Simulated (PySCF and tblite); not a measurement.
The numbers below are computed, except where a source is named.
System: C₈H₉N, numbered as in [CH:1]1=[CH:2][C@H:3]2[C@H:4]3[CH:5]=[CH:6][C@@H:7]1[NH:8][C@@H:9]23.

For the Cope rearrangement (breaking C3–C4, making C1–C6): electronic barrier 9.53 kcal/mol, zero-point change -1.15 kcal/mol, thermal and entropy terms at 350 K a further 0.24 kcal/mol (symmetry numbers apart). The minimum is C1, the saddle Cs. The path came from a restrained scan, a climbing-image band and a saddle search at GFN2-xTB; energies are PBE0/pcSseg-1 + D3(BJ)//PBE0-D3(BJ)/def2-SVP, thermal terms GFN2-xTB. Rates follow Eyring's equation with the number of equivalent paths and no tunnelling. Run with tblite and PySCF.

Q: How many equivalent paths lead out of the minimum?

A: 1: the symmetry number of the minimum is 1, that of the saddle displaced along its mode 1.

Q: Work out the rate at 350 K.

A: ΔG‡ = 8.62 kcal/mol; k_B T/h = 7.3×10¹² s⁻¹; exp(−ΔG‡/RT) = 4.1×10⁻⁶; times 1 gives k = 3×10⁷ s⁻¹. Wigner's tunnelling factor for the 482i cm⁻¹ mode would be 1.16.

The calculation behind this (18 atoms in its input) took 4.4 min (wall time) on one thread of Arm Neoverse V1, with a peak memory of 1 GiB. The host was shared, so the time is rough.
